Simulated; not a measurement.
```yaml
crystal:
  periodic: [false, false, false]
  atoms:
    - {symbol: Mo, position_ang: [0.039033, 0.024303, -1.793256]}
    - {symbol: C, position_ang: [0.003044, -0.003879, -0.047124]}
    - {symbol: C, position_ang: [-0.031086, -0.025238, 1.447520]}
    - {symbol: C, position_ang: [1.257215, -0.696957, 1.976402]}
    - {symbol: C, position_ang: [-0.118082, 1.425974, 1.974063]}
    - {symbol: C, position_ang: [-1.267622, -0.826424, 1.916583]}
    - {symbol: H, position_ang: [1.347587, -1.735673, 1.600098]}
    - {symbol: H, position_ang: [1.249565, -0.728927, 3.086513]}
    - {symbol: H, position_ang: [2.158669, -0.139029, 1.652660]}
    - {symbol: H, position_ang: [-0.139889, 1.434245, 3.084399]}
    - {symbol: H, position_ang: [-1.035031, 1.928456, 1.606120]}
    - {symbol: H, position_ang: [0.753717, 2.023442, 1.639946]}
    - {symbol: H, position_ang: [-1.227452, -1.871717, 1.549875]}
    - {symbol: H, position_ang: [-2.204319, -0.369993, 1.538582]}
    - {symbol: H, position_ang: [-1.315848, -0.849838, 3.025889]}
    - {symbol: O, position_ang: [1.642008, 0.929478, -2.222784]}
    - {symbol: C, position_ang: [2.693006, 1.531491, -1.510950]}
    - {symbol: H, position_ang: [2.753092, 2.615215, -1.758846]}
    - {symbol: H, position_ang: [3.663226, 1.063519, -1.792471]}
    - {symbol: H, position_ang: [2.557006, 1.428415, -0.410425]}
    - {symbol: O, position_ang: [-1.525301, 0.964056, -2.286486]}
    - {symbol: C, position_ang: [-2.591968, 1.586903, -1.617154]}
    - {symbol: H, position_ang: [-3.560518, 1.157427, -1.959008]}
    - {symbol: H, position_ang: [-2.603936, 2.676887, -1.843801]}
    - {symbol: H, position_ang: [-2.517827, 1.456984, -0.513585]}
    - {symbol: O, position_ang: [0.029534, -1.796567, -2.300971]}
    - {symbol: C, position_ang: [0.003415, -3.037044, -1.642000]}
    - {symbol: H, position_ang: [0.892795, -3.641936, -1.929304]}
    - {symbol: H, position_ang: [-0.906036, -3.608292, -1.935452]}
    - {symbol: H, position_ang: [0.001982, -2.915281, -0.535012]}
basis:
  gaussian: {orbitals: def2-TZVP}
magnetization: {spin_polarized: true, initial_magnetization: 2}
hamiltonian: {xc: pbe0, dispersion: d4}
scf: {omitted_lower_state_checks: [starts]}
output: {orbitals: {seedname: orbitals}}
```

```sh
$ dft run in.yaml --threads 4 --pin off --events-out ev --progress --plain --max-ram 6963MiB
```

(1) Does this run fit into the memory that it is given?

Results:

(1) No. It has 489 basis functions, and the program plans for 7.45 GiB where 6.79 GiB are given.

Time and hardware: the PBE0-D4/def2-TZVP single point behind this (30 atoms in its input) lasted 14 s of wall time on 4 threads of Arm Neoverse V2. The host was shared, and the program was a development build.
